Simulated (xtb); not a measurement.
Relaxation of H8O2Si3 (intended: SMILES O[SiH2][Si@H](O)[SiH3]; all coordinates scaled by 0.85). Method: GFN2-xTB (xtb 6.7.1).

```bash
xtb start.xyz --gfn 2 --chrg 0 --uhf 0 --ohess vtight --cycles 600 --iterations 500
```

```xyz
13

O     -1.518944     0.823603    -1.137659
Si    -0.138052     1.224801    -0.892315
Si     0.829259    -0.242473    -0.174370
O      0.801947    -1.356275    -1.116445
Si     0.028512    -0.771550     1.463087
H     -1.831506     0.658816    -0.373722
H     -0.115682     2.173288    -0.078569
H      0.389227     1.582224    -1.967406
H      2.012979     0.100318     0.032526
H     -0.014865    -1.535771    -1.212321
H      0.050239     0.188851     2.262467
H     -1.155381    -1.110728     1.250515
H      0.662240    -1.735242     1.944209
```

Output:

```
   -------------------------------------------------
          |                Calculation Setup                |
           -------------------------------------------------

          program call               : xtb start.xyz --gfn 2 --chrg 0 --uhf 0 --ohess vtight --cycles 600 --iterations 500
          coordinate file            : start.xyz


           -------------------------------------------------
          |                 G F N 2 - x T B                 |
           -------------------------------------------------

        Reference                      10.1021/acs.jctc.8b01176
      * Hamiltonian:
        H0-scaling (s, p, d)           1.850000    2.230000    2.230000
        zeta-weighting                 0.500000
      * Dispersion:
        s8                             2.700000
        a1                             0.520000
        a2                             5.000000
        s9                             5.000000
      * Repulsion:
        kExp                           1.500000    1.000000
        rExp                           1.000000
      * Coulomb:
        alpha                          2.000000
        third order                    shell-resolved
        anisotropic                    true
        a3                             3.000000
        a5                             4.000000
        cn-shift                       1.200000
        cn-exp                         4.000000
        max-rad                        5.000000


          ...................................................
          :                      SETUP                      :
          :.................................................:
          :  # basis functions                  46          :
          :  # atomic orbitals                  43          :
          :  # shells                           21          :
          :  # electrons                        32          :
          :  max. iterations                   500          :
          :  Hamiltonian                  GFN2-xTB          :
          :  restarted?                      false          :
          :  GBSA solvation                  false          :
          :  PC potential                    false          :
          :  electronic temp.          300.0000000     K    :
          :  accuracy                    1.0000000          :
          :  -> integral cutoff          0.2500000E+02      :
          :  -> integral neglect         0.1000000E-07      :
          :  -> SCF convergence          0.1000000E-05 Eh   :
          :  -> wf. convergence          0.1000000E-03 e    :
          :  Broyden damping             0.4000000          :
          :  net charge                          0          :
          :  unpaired electrons                  0          :
          ...................................................

 iter      E             dE          RMSdq      gap      omega  full diag
   1    -17.6629575 -0.176630E+02  0.767E+00    4.23       0.0  T
   2    -17.7190892 -0.561316E-01  0.550E+00    3.85       1.0  T
   3    -17.7212974 -0.220826E-02  0.226E+00    3.76       1.0  T
   4    -17.7233296 -0.203222E-02  0.113E+00    3.79       1.0  T
   5    -17.7238267 -0.497084E-03  0.568E-01    3.75       1.0  T
   6    -17.7241665 -0.339718E-03  0.281E-01    3.74       1.0  T
   7    -17.7241677 -0.123812E-05  0.122E-01    3.74       1.0  T
   8    -17.7241835 -0.158320E-04  0.578E-02    3.74       1.0  T
   9    -17.7241843 -0.756705E-06  0.157E-02    3.74       1.8  T
  10    -17.7241847 -0.422310E-06  0.431E-03    3.74       6.4  T
  11    -17.7241848 -0.518793E-07  0.121E-03    3.74      22.9  T
  12    -17.7241848 -0.695142E-09  0.545E-04    3.74      50.9  T
  13    -17.7241848 -0.144691E-09  0.208E-04    3.74     133.6  T

   *** convergence criteria satisfied after 13 iterations ***

         #    Occupation            Energy/Eh            Energy/eV
      -------------------------------------------------------------
         1        2.0000           -0.8883161             -24.1723
       ...           ...                  ...                  ...
        10        2.0000           -0.5116395             -13.9224
        11        2.0000           -0.4961126             -13.4999
        12        2.0000           -0.4680635             -12.7367
        13        2.0000           -0.4623134             -12.5802
        14        2.0000           -0.4422124             -12.0332
        15        2.0000           -0.3936119             -10.7107
        16        2.0000           -0.3400172              -9.2523 (HOMO)
        17                         -0.2026021              -5.5131 (LUMO)
        18                         -0.1988529              -5.4111
        19                         -0.1749449              -4.7605
        20                         -0.1616012              -4.3974
        21                         -0.1491867              -4.0596
       ...                                ...                  ...
[...]

           -------------------------------------------------
          |                Geometry Summary                 |
           -------------------------------------------------

      molecular mass/u    :      124.3188320
   center of mass at/Å    :        0.0384135       0.1343268      -0.0797972
  moments of inertia/u·Å² :        0.1789363E+03   0.3318052E+03   0.4718976E+03
rotational constants/cm⁻¹ :        0.9421026E-01   0.5080580E-01   0.3572307E-01

 * 12 selected distances

     #   Z          #   Z                                           value/Å
     1   8 O        2  14 Si                                      1.6336017
     2  14 Si       3  14 Si                                      2.3139589
     3  14 Si       4   8 O                                       1.6420533
     3  14 Si       5  14 Si                                      2.3238907 (max)
     1   8 O        6   1 H                                       0.9516005 (min)
     2  14 Si       7   1 H                                       1.4721206
     2  14 Si       8   1 H                                       1.4652979
     3  14 Si       9   1 H                                       1.4727486
     4   8 O       10   1 H                                       0.9522401
     5  14 Si      11   1 H                                       1.4707379
     5  14 Si      12   1 H                                       1.4715101
     5  14 Si      13   1 H                                       1.4667489

 * 4 distinct bonds (by element types)

   Z      Z             #   av. dist./Å        max./Å        min./Å
   1 H    8 O           2     0.9519203     0.9522401     0.9516005
   1 H   14 Si          6     1.4698607     1.4727486     1.4652979
   8 O   14 Si          2     1.6378275     1.6420533     1.6336017
  14 Si  14 Si          2     2.3189248     2.3238907     2.3139589

           -------------------------------------------------
          |               Frequency Printout                |
           -------------------------------------------------
 projected vibrational frequencies (cm⁻¹)
eigval :       -0.00    -0.00    -0.00    -0.00     0.00     0.00
eigval :       15.40    57.08    72.85   168.36   169.94   199.02
eigval :      231.64   267.89   377.58   393.39   416.48   444.44
eigval :      499.90   604.49   619.84   672.36   732.09   771.47
eigval :      775.05   794.34   813.05   822.40   829.91   855.37
eigval :      872.93  2148.01  2162.92  2184.49  2186.83  2223.21
eigval :     2231.33  3684.02  3693.96
 reduced masses (amu)
   1: 23.68   2: 19.38   3: 21.75   4: 22.19   5: 20.33   6: 21.41   7: 14.71   8:  1.67
   9: 19.07  10: 17.26  11: 15.31  12: 18.27  13:  5.01  14:  4.08  15: 19.62  16:  4.95
  17:  9.81  18:  7.79  19: 22.04  20:  4.32  21:  2.65  22:  2.35  23:  3.50  24:  5.43
  25:  4.04  26:  2.29  27:  1.93  28:  3.50  29:  3.30  30: 17.42  31: 18.98  32:  1.86
Molecule has no symmetry elements
It seems to be the C1 point group
  33:  1.94  34:  2.05  35:  1.73  36:  1.79  37:  1.78  38:  1.88  39:  1.89
 IR intensities (km·mol⁻¹)
   1:  0.00   2:  0.02   3:  0.01   4:  0.00   5:  0.01   6:  0.00   7:  1.80   8:  0.03
   9:  3.01  10: 24.21  11:  7.10  12:  4.64  13: 91.67  14:146.44  15: 12.64  16:  3.93
  17: 12.76  18: 41.91  19:  2.73  20:409.90  21: 79.94  22: 22.75  23:243.61  24:591.75
  25:223.87  26:568.48  27:142.11  28: 63.39  29: 57.58  30:152.60  31:196.01  32: 69.30
  33:344.41  34:664.92  35:290.54  36:258.12  37:362.42  38: 11.55  39:  7.09
 Raman intensities (Ä⁴*amu⁻¹)
   1:  0.00   2:  0.00   3:  0.00   4:  0.00   5:  0.00   6:  0.00   7:  0.00   8:  0.00
   9:  0.00  10:  0.00  11:  0.00  12:  0.00  13:  0.00  14:  0.00  15:  0.00  16:  0.00
  17:  0.00  18:  0.00  19:  0.00  20:  0.00  21:  0.00  22:  0.00  23:  0.00  24:  0.00
  25:  0.00  26:  0.00  27:  0.00  28:  0.00  29:  0.00  30:  0.00  31:  0.00  32:  0.00
  33:  0.00  34:  0.00  35:  0.00  36:  0.00  37:  0.00  38:  0.00  39:  0.00
 output can be read by thermo (or use thermo option).
 writing <g98.out> molden fake output.
 recommended (thermochemical) frequency scaling factor: 1.0
           -------------------------------------------------
          |             Thermodynamic Functions             |
           -------------------------------------------------

c1  symmetry found (for desy threshold:  0.10E+00) used in thermo

          ...................................................
          :                      SETUP                      :
          :.................................................:
          :  # frequencies                          33      :
          :  # imaginary freq.                       0      :
          :  linear?                             false      :
          :  only rotor calc.                    false      :
          :  symmetry                               c1      :
          :  rotational number                       1      :
          :  scaling factor                  1.0000000      :
          :  rotor cutoff                   50.0000000 cm⁻¹ :
          :  imag. cutoff                  -20.0000000 cm⁻¹ :
          :.................................................:

    mode    ω/cm⁻¹     T·S(HO)/kcal·mol⁻¹    T·S(FR)/kcal·mol⁻¹   T·S(vib)
   ------------------------------------------------------------------------
       1     15.40    -2.13278 (  0.89%)    -1.40445 ( 99.11%)    -1.41095
       2     57.08    -1.35823 ( 62.95%)    -1.01703 ( 37.05%)    -1.23181
       3     72.85    -1.21490 ( 81.84%)    -0.94484 ( 18.16%)    -1.16586
       4    168.36    -0.73157 ( 99.23%)    -0.69680 (  0.77%)    -0.73131
       5    169.94    -0.72634 ( 99.26%)    -0.69403 (  0.74%)    -0.72610
       6    199.02    -0.63868 ( 99.60%)    -0.64725 (  0.40%)    -0.63871
       7    231.64    -0.55642 ( 99.78%)    -0.60230 (  0.22%)    -0.55652
       8    267.89    -0.47995 ( 99.88%)    -0.55923 (  0.12%)    -0.48005
   ------------------------------------------------------------------------

   temp. (K)  partition function   enthalpy   heat capacity  entropy
                                   cal/mol     cal/K/mol   cal/K/mol   J/K/mol
 298.15  VIB  0.588E+04             4917.806     29.271     30.733
         ROT  0.404E+06              888.752      2.981     28.636
         INT  0.238E+10             5806.558     32.252     59.369
         TR   0.134E+28             1481.254      4.968     40.349
         TOT                        7287.8122    37.2200    99.7179   417.2197

       T/K    H(0)-H(T)+PV         H(T)/Eh          T*S/Eh         G(T)/Eh
   ------------------------------------------------------------------------
    298.15    0.116139E-01    0.867752E-01    0.473792E-01    0.393960E-01
   ------------------------------------------------------------------------

         :::::::::::::::::::::::::::::::::::::::::::::::::::::
         ::                  THERMODYNAMIC                  ::
         :::::::::::::::::::::::::::::::::::::::::::::::::::::
         :: total free energy         -17.434747789622 Eh   ::
         ::.................................................::
         :: total energy              -17.474143811575 Eh   ::
         :: zero point energy           0.075161350834 Eh   ::
         :: G(RRHO) w/o ZPVE           -0.035765328880 Eh   ::
         :: G(RRHO) contrib.            0.039396021954 Eh   ::
         :::::::::::::::::::::::::::::::::::::::::::::::::::::

optimized geometry written to: xtbopt.xyz


           -------------------------------------------------
          | TOTAL ENERGY              -17.474143811575 Eh   |
          | TOTAL ENTHALPY            -17.387368592670 Eh   |
          | TOTAL FREE ENERGY         -17.434747789622 Eh   |
          | GRADIENT NORM               0.000810394304 Eh/α |
          | HOMO-LUMO GAP               3.712250864830 eV   |
           -------------------------------------------------
```

The run did not converge; its last values are not results. Cause: the optimiser ran out of steps.
